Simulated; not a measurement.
The gradient vanishes at this geometry of SiF2Cl2.

```xyz
5

Si     0.0840     0.0840     0.0000
F      1.7086     0.0912     0.0000
F      0.0912     1.7086     0.0000
Cl    -2.0062     0.1222     0.0000
Cl     0.1222    -2.0062     0.0000
```
Charge 0, spin multiplicity 1.

Q: Is this stationary point a minimum or a saddle point for PBE/def2-TZVP, restricted as run? Give the evidence from the Hessian.

A: First-order saddle, 169i cm⁻¹. Harmonic wavenumbers (cm⁻¹): 169i, 254, 329, 358, 392, 424 (the lowest ones). The lowest imaginary mode moves mainly F2, F3. Stepping along it and relaxing lowers the energy by 234.2 kJ/mol: the bonds are kept, in a shape that is tetrahedral (that point against this one: Cl–Si 2.02 against 2.09 Å; sorted bond angles differing by up to 69°), and the point group is then C2v (minimum).
